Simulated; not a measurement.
The input (input.yaml):

```yaml
crystal:
  periodic: [false, false, false]
  atoms:
    - { symbol: F, position_ang: [-2.2698, 0.3234, 0.315] }
    - { symbol: B, position_ang: [-0.9121, 0.057, 0.2515] }
    - { symbol: "N", position_ang: [0.5021, 0.047, 0.8632] }
    - { symbol: C, position_ang: [0.4774, -0.3004, -0.4994] }
    - { symbol: F, position_ang: [0.5723, -1.6758, -0.7071] }
    - { symbol: H, position_ang: [0.8241, 1.0637, 0.9428] }
    - { symbol: H, position_ang: [0.867, 0.4171, -1.2117] }
basis:
  gaussian: { orbitals: "6-31G" }
hamiltonian:
  xc: pbe0
  dispersion: d4
relax:
  f_tol: 0.02
  max_steps: 40
scf:
  lower_state_search: "off"
```

Command:

```bash
$ dft run input.yaml --threads 1 --pin off --max-ram 2048MiB --backend cpu --events-out ev --progress --plain --runs-dir out
```

Hardware: 1 thread of Arm Neoverse V1, with other jobs on the host.

Question: Roughly how long does this run take, and how much memory?

Answer: 23 s, with a peak of 0.14 GiB, for 13 ionic steps.
